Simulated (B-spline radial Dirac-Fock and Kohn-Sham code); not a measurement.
X-ray lines that fill the M5 vacancy in Cm³⁺

System: the Cm³⁺ ion, configuration 1s2 2s2 2p6 3s2 3p6 3d10 4s2 4p6 4d10 4f14 5s2 5p6 5d10 5f7 6s2 6p6.

Method: one-electron (LDA, Dirac) transition rates at Dirac-Fock energies. Computed with a radial B-spline solver.

```csv
line,multipole,energy (eV),width (meV),share (%)
Mζ1,E1,2798.6,5.78,2.60
Mα2,E1,3523.8,9.90,4.46
Mα1,E1,3537.8,194,87.4
M5-O3,E1,3770.1,1.39,0.626
M5-P3,E1,3994.9,0.235,0.106
M5-O6,E1,4010.6,0.515,0.232
M5-O7,E1,4012.0,10.0,4.52
```

The listed lines hold 100.0 % of the radiative rate. The radiative width is 0.222 eV in the length form and 0.223 eV in the velocity form; the two differ because the transition energies are not eigenvalue differences of the potential that gave the orbitals.
